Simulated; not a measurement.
# Molecular dynamics of F₃H₅OSi₂

Input file:

```yaml
crystal:
  periodic: [false, false, false]
  atoms:
    - { symbol: Si, position_ang: [-0.024766, -0.117299, 0.03549] }
    - { symbol: O, position_ang: [-0.048732, -0.240451, 1.78412] }
    - { symbol: H, position_ang: [-0.586037, 0.423101, 2.249524] }
    - { symbol: F, position_ang: [1.21233, 0.60768, -0.73677] }
    - { symbol: F, position_ang: [-0.995585, 1.209928, 0.11719] }
    - { symbol: F, position_ang: [-1.035862, -1.029005, -0.85991] }
    - { symbol: Si, position_ang: [1.413692, -2.129819, 0.471113] }
    - { symbol: H, position_ang: [0.977205, -3.56054, 0.415161] }
    - { symbol: H, position_ang: [2.906453, -2.147828, 0.581458] }
    - { symbol: H, position_ang: [1.249912, -2.106658, 2.175151] }
    - { symbol: H, position_ang: [0.71919, -1.35801, 2.119172] }
basis:
  gaussian: { orbitals: def2-SVP }
hamiltonian:
  xc: b3lyp
md:
  timestep: 0.5
  n_steps: 200
  ensemble: nve
  temperature: 300.0
  initial_velocities: maxwell_boltzmann
  seed: 5229
```

Command:

```bash
$ dft run input.yaml --threads 4 --pin off --max-ram 5120MiB --backend cpu --events-out ev --progress --plain --runs-dir out
```

It starts at the highest image of a converged band. Of that band: Neighbouring images differ by up to 1.8 eV, so the band resolves the path poorly. A vibrational analysis at the climbing image gives one clearly imaginary mode, 685i cm⁻¹: a first-order saddle point.

Output, in part (one step line in 7, the closing report, with atoms numbered from 0):

```
md step     0: t =     0.00 fs  T =   300.0 K  F+E_penalty+E_count = -26025.54867473 eV  E_kin = 0.349002 eV  conserved = -26025.19967273 eV  (25 SCF iters)
md step     7: t =     3.50 fs  T =   159.8 K  F+E_penalty+E_count = -26025.38399374 eV  E_kin = 0.185865 eV  conserved = -26025.19812841 eV  (27 SCF iters)
md step    14: t =     7.00 fs  T =   143.7 K  F+E_penalty+E_count = -26025.36526582 eV  E_kin = 0.167138 eV  conserved = -26025.19812818 eV  (26 SCF iters)
md step    21: t =    10.50 fs  T =   103.8 K  F+E_penalty+E_count = -26025.31896712 eV  E_kin = 0.120783 eV  conserved = -26025.19818375 eV  (27 SCF iters)
md step    28: t =    14.00 fs  T =   141.5 K  F+E_penalty+E_count = -26025.36379903 eV  E_kin = 0.164613 eV  conserved = -26025.19918637 eV  (26 SCF iters)
md step    35: t =    17.50 fs  T =   156.9 K  F+E_penalty+E_count = -26025.38136090 eV  E_kin = 0.182495 eV  conserved = -26025.19886614 eV  (27 SCF iters)
md step    42: t =    21.00 fs  T =   175.8 K  F+E_penalty+E_count = -26025.40273463 eV  E_kin = 0.204546 eV  conserved = -26025.19818833 eV  (27 SCF iters)
md step    49: t =    24.50 fs  T =   263.3 K  F+E_penalty+E_count = -26025.50455974 eV  E_kin = 0.306271 eV  conserved = -26025.19828915 eV  (25 SCF iters)
md step    56: t =    28.00 fs  T =   231.9 K  F+E_penalty+E_count = -26025.47000559 eV  E_kin = 0.269805 eV  conserved = -26025.20020034 eV  (25 SCF iters)
md step    63: t =    31.50 fs  T =   364.9 K  F+E_penalty+E_count = -26025.62641884 eV  E_kin = 0.424478 eV  conserved = -26025.20194063 eV  (25 SCF iters)
md step    70: t =    35.00 fs  T =   295.8 K  F+E_penalty+E_count = -26025.54255857 eV  E_kin = 0.344123 eV  conserved = -26025.19843602 eV  (26 SCF iters)
md step    77: t =    38.50 fs  T =   503.3 K  F+E_penalty+E_count = -26025.78521735 eV  E_kin = 0.585555 eV  conserved = -26025.19966230 eV  (25 SCF iters)
md step    84: t =    42.00 fs  T =   356.1 K  F+E_penalty+E_count = -26025.60979603 eV  E_kin = 0.414229 eV  conserved = -26025.19556701 eV  (24 SCF iters)
md step    91: t =    45.50 fs  T =   644.0 K  F+E_penalty+E_count = -26025.94937643 eV  E_kin = 0.749201 eV  conserved = -26025.20017495 eV  (25 SCF iters)
md step    98: t =    49.00 fs  T =   656.0 K  F+E_penalty+E_count = -26025.96354297 eV  E_kin = 0.763164 eV  conserved = -26025.20037916 eV  (25 SCF iters)
md step   105: t =    52.50 fs  T =   750.9 K  F+E_penalty+E_count = -26026.07437227 eV  E_kin = 0.873545 eV  conserved = -26025.20082725 eV  (25 SCF iters)
md step   112: t =    56.00 fs  T =   559.5 K  F+E_penalty+E_count = -26025.84757283 eV  E_kin = 0.650901 eV  conserved = -26025.19667172 eV  (26 SCF iters)
md step   119: t =    59.50 fs  T =   793.2 K  F+E_penalty+E_count = -26026.12493844 eV  E_kin = 0.922778 eV  conserved = -26025.20216006 eV  (24 SCF iters)
md step   126: t =    63.00 fs  T =   791.9 K  F+E_penalty+E_count = -26026.12311904 eV  E_kin = 0.921257 eV  conserved = -26025.20186233 eV  (25 SCF iters)
md step   133: t =    66.50 fs  T =   737.2 K  F+E_penalty+E_count = -26026.05707276 eV  E_kin = 0.857671 eV  conserved = -26025.19940196 eV  (25 SCF iters)
md step   140: t =    70.00 fs  T =   811.3 K  F+E_penalty+E_count = -26026.14154734 eV  E_kin = 0.943841 eV  conserved = -26025.19770666 eV  (24 SCF iters)
md step   147: t =    73.50 fs  T =   742.6 K  F+E_penalty+E_count = -26026.06069410 eV  E_kin = 0.863899 eV  conserved = -26025.19679525 eV  (24 SCF iters)
md step   154: t =    77.00 fs  T =  1067.2 K  F+E_penalty+E_count = -26026.44581083 eV  E_kin = 1.241461 eV  conserved = -26025.20435017 eV  (24 SCF iters)
md step   161: t =    80.50 fs  T =   991.3 K  F+E_penalty+E_count = -26026.35571949 eV  E_kin = 1.153226 eV  conserved = -26025.20249341 eV  (24 SCF iters)
md step   168: t =    84.00 fs  T =   936.9 K  F+E_penalty+E_count = -26026.28905521 eV  E_kin = 1.089922 eV  conserved = -26025.19913278 eV  (26 SCF iters)
md step   175: t =    87.50 fs  T =   729.1 K  F+E_penalty+E_count = -26026.04309500 eV  E_kin = 0.848225 eV  conserved = -26025.19487003 eV  (24 SCF iters)
md step   182: t =    91.00 fs  T =   994.4 K  F+E_penalty+E_count = -26026.35608240 eV  E_kin = 1.156871 eV  conserved = -26025.19921168 eV  (28 SCF iters)
md step   189: t =    94.50 fs  T =  1069.5 K  F+E_penalty+E_count = -26026.44683990 eV  E_kin = 1.244207 eV  conserved = -26025.20263275 eV  (27 SCF iters)
md step   196: t =    98.00 fs  T =  1251.4 K  F+E_penalty+E_count = -26026.65950397 eV  E_kin = 1.455822 eV  conserved = -26025.20368242 eV  (27 SCF iters)
md step   200: t =   100.00 fs  T =  1123.8 K  F+E_penalty+E_count = -26026.50590824 eV  E_kin = 1.307411 eV  conserved = -26025.19849680 eV  (25 SCF iters)
Total energy: -26026.50617413 eV, -956.4564604996 hartree
Atom 0 at     0.081880    -0.269583    -0.205890 Å, force     0.275105     0.263960    -1.670738 eV/Å
Atom 1 at    -0.244828     0.190449     2.826129 Å, force    -3.227941     0.358688     1.780158 eV/Å
Atom 2 at    -0.785260     0.936908     2.415618 Å, force     1.095307    -1.238355     0.589758 eV/Å
Atom 3 at     1.201221     0.564040    -1.083142 Å, force    -0.737436    -0.258281     0.246272 eV/Å
Atom 4 at    -0.832637     0.910263     0.401186 Å, force    -0.065494     0.166986     0.298771 eV/Å
Atom 5 at    -0.987420    -1.025958    -1.188176 Å, force     0.226806     0.402057     0.165799 eV/Å
Atom 6 at     1.360553    -2.068218     0.382095 Å, force    -0.224321    -0.786066     2.451977 eV/Å
Atom 7 at     1.161739    -3.026407    -0.708993 Å, force    -0.041822    -0.212492    -0.373164 eV/Å
Atom 8 at     2.796037    -1.748116     0.551681 Å, force     0.092129     0.166666    -0.077834 eV/Å
Atom 9 at     0.867183    -2.693945     1.740431 Å, force     0.352721     0.382282    -1.149038 eV/Å
Atom 10 at    -0.926183    -0.117976     3.571175 Å, force     2.254946     0.754556    -2.261962 eV/Å
Dipole moment:    -0.179292    -0.136375     0.504381 e Å
```

All steps were run. The conserved energy stayed within 0.44 meV per atom of its start (net change 0.11 meV per atom), so the integration is sound. The kinetic energy rose, since the run started high on the potential surface and went downhill. It ends in pieces (F3H3Si2 + H2O), so much of that is their flight and rotation, not heat. A run of 0.1 ps of so small a system gives no equilibrium averages. The orbitals stay closed-shell, which can raise the energy where a bond breaks towards radicals; this wasn't checked here.

Between its relaxed ends the band would form Si1–Si7, O2–H11 and break Si1–O2, Si7–H11. These pairs go: Si1–Si7 2.51 → 2.28 Å, O2–H11 1.40 → 1.06 Å, Si1–O2 1.75 → 3.08 Å, Si7–H11 1.95 → 4.38 Å. In the last frame they stand as after the step (other bonds may differ from the relaxed reactants and products). It ends as F3H3Si2 + H2O. Pairs count as bonded within 1.25 times the sum of covalent radii (0.12 Å more for H–H).

Last frame:

```xyz
11
Properties=species:S:1:pos:R:3
Si 0.082 -0.270 -0.206
O -0.245 0.190 2.826
H -0.785 0.937 2.416
F 1.201 0.564 -1.083
F -0.833 0.910 0.401
F -0.987 -1.026 -1.188
Si 1.361 -2.068 0.382
H 1.162 -3.026 -0.709
H 2.796 -1.748 0.552
H 0.867 -2.694 1.740
H -0.926 -0.118 3.571
```

The run took 5.9 min on 4 threads of Arm Neoverse V1, with other jobs on the host, peak memory 0.28 GiB.
